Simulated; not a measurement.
Reactions of `N[CH](O)[GeH2][F]`.

Computed with an electronic-structure code on PBE0-D4/def2-TZVP structures; ΔE is electronic, products minus reactants. CBS: MP2 limit from def2 TZ/QZ plus the TZ coupled-cluster correction, frozen cores. This one scheme is used for every species, atoms too. No spin–orbit coupling; open shells (•) take unrestricted orbitals. Spin–orbit coupling would lower the free atoms: a little for C, F, O; clearly for Ge. Bonds to Ge are less sure, by a few kJ/mol each and by 10 to 20 or more in all where they break to atoms, as the def2 sets lack core-valence functions. Scalar relativity is left out up to krypton. Each species was taken in one conformer, which may not be the lowest.

Task: Order these by ΔE at CCSD(T)/CBS, lowest first. (Estimate.)
A. `N[CH](O)[GeH2][F]` + `N[SiH3]` → `NC(O)N[SiH3]` + `[F][GeH3]`
B. `N[CH](O)[GeH2][F]` + H₂ → `N[CH](O)[GeH3]` + H–F
C. `N[CH](O)[GeH2][F]` → C• + F• + Ge• + 6 H• + N• + O•
D. `N[CH](O)[GeH2][F]` + `SS` → `NC(O)SS` + `[F][GeH3]`
E. `N[CH](O)[GeH2][F]` → `N[C](O)(F)[GeH3]`

Result: D (-0.8 kcal/mol), A (+3.2 kcal/mol), B (+13.8 kcal/mol), E (+24.0 kcal/mol), C (+906.3 kcal/mol).

Largest T1 diagnostic: 0.012, for `NC(O)SS`.

Wall-clock times of runs on species here (2 to 13 atoms): PBE0-D4/def2-TZVP vibrational analysis (7 runs), 0.15 s to 6.7 min each; PBE0-D4/def2-TZVP relaxation (10 runs), 0.15 s to 2.6 min each. They ran on 2 to 4 threads of Arm Neoverse V1 or Arm Neoverse V2 (where recorded). Some hosts were shared with other jobs. The program was a development build.
